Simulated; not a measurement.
Sg7+, 99 electrons, occupied as [Rn] 5f13. All-electron calculation, scalar-relativistic Kohn-Sham, PBEsol, spin-polarised, spherical densities, finite nucleus; open shells are filled with parallel spins first (spin-orbit coupling, left out, can overturn this in heavy ions); Fermi nuclear charge, rms radius 5.97 fm (estimated from 0.836 A^(1/3) + 0.57 fm). Program: a radial shooting solver on a logarithmic mesh with Libxc functionals.

X-ray form factor f0, the Fourier transform of the density (f0(0) = 99):

| sin(theta)/lambda (1/angstrom) | f0 (electrons) |
|---|---|
| 0.05 | 98.361 |
| 0.1 | 96.508 |
| 0.15 | 93.613 |
| 0.2 | 89.928 |
| 0.25 | 85.735 |
| 0.3 | 81.306 |
| 0.4 | 72.591 |
| 0.5 | 64.877 |
| 0.6 | 58.445 |
| 0.8 | 48.740 |
| 1 | 41.795 |
| 1.25 | 35.376 |
| 1.5 | 30.371 |
| 2 | 22.529 |

Time and hardware: the run behind this took 0.48 s (wall time) on one thread (processor not recorded).
